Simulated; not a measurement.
Polarisabilities and homonuclear dispersion coefficients (atomic units). All-electron calculation, scalar-relativistic Kohn-Sham, exchange-only LDA, spin-polarised, spherical densities, finite nucleus; Fermi nuclear charge, rms radius of each element as measured or else 0.836 A^(1/3) + 0.57 fm. Program: a radial shooting solver on a logarithmic mesh with Libxc functionals. Response by self-consistent Sternheimer equations with the Hartree and adiabatic exchange-only LDA kernel, the relativistic mass of each level held fixed and spin-orbit coupling left out. "Uncoupled" leaves out the induced potential. Quadrupole and octupole values are given only where no p, d or f shell is open.

species  configuration  alpha1 (bohr^3)  alpha1, uncoupled  alpha2 (bohr^5)  alpha3 (bohr^7)     C6     C8  recommended alpha1
Pd           [Kr] 4d10            35.02              58.74            873.6             9033  255.8  12300       26.14 +/- 0.1
Ag+          [Kr] 4d10            11.39              18.20            82.53            548.0  68.87   1649                   -
Cd2+         [Kr] 4d10            5.877              9.065            24.55            118.4  30.22  486.0                   -
In3+         [Kr] 4d10            3.625              5.486            10.50            39.55  16.14  196.9                   -
Sn4+         [Kr] 4d10            2.471              3.699            5.420            16.65  9.652  95.05                   -
Sb5+         [Kr] 4d10            1.796              2.670            3.144            8.110  6.218  51.31                   -
Te6+         [Kr] 4d10            1.365              2.020            1.973            4.366  4.224  29.93                   -
I7+          [Kr] 4d10            1.072              1.582            1.311            2.529  2.986  18.50                   -
Xe8+         [Kr] 4d10           0.8627              1.270           0.9102            1.550  2.178  11.95                   -

Recommended values: Schwerdtfeger and Nagle, table of static dipole polarisabilities (2023 update), measured or computed.

Cost: 9 timed runs behind this needed 0.95 to 4.1 s of wall time each (median 0.99 s), on one thread (processor not recorded).
